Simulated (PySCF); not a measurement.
Compound: [TaO2Cl2]- (charge -1 and singlet state).
Z-matrix (Å and degrees, PBE0-D3(BJ)/def2-SVP geometry), rows numbered from 1:
```
Ta
O   1  1.7508
O   1  1.7516  2  107.04
Cl  1  2.3935  2  109.68  3  -118.65
Cl  1  2.3886  2  108.78  3   118.14
```

The closed-shell ground state was solved at several levels (PySCF, density fitting, gas phase). Atoms past krypton carry effective core potentials; spin–orbit coupling is left out. The geometry's basis has no diffuse functions, a weakness for an anion. No diffuse functions stand in pcSseg-1 (def2-TZVP on Ta), which bears on an anion's orbital energies.

```tsv
level	basis functions	HOMO (eV)	LUMO (eV)	gap (eV)
wB97X-D/pcSseg-1 (def2-TZVP on Ta)	122	-5.23	4.94	10.17
wB97X-D/def2-SVPD	135	-5.45	4.64	10.09
```

Q: What might PBE0/pcSseg-1 (def2-TZVP on Ta) (122 basis functions) give for the same quantities?

A: HOMO -3.28 eV, LUMO 3.27 eV, gap 6.55 eV.

Q: Over all these levels, which gives the widest orbital gap and which the narrowest?

A: wB97X-D/pcSseg-1 (def2-TZVP on Ta) (range-separated hybrid) has the widest, 10.17 eV, and PBE0/pcSseg-1 (def2-TZVP on Ta) (global hybrid, 25 % exact exchange) the narrowest, 6.55 eV. The two share the basis. From the narrowest to the widest the HOMO moves by -1.95 eV and the LUMO by +1.67 eV.

Wall times with 5 atoms in the input: PBE0/pcSseg-1 Ta:def2-TZVP NMR shielding, 7.7 s; wB97X-D/pcSseg-1 Ta:def2-TZVP NMR shielding, 10 s; TDDFT wB97X-D/def2-SVPD, 16 s. They ran on one thread (processor not recorded). The times give a sense of scale, and aren't a controlled comparison.
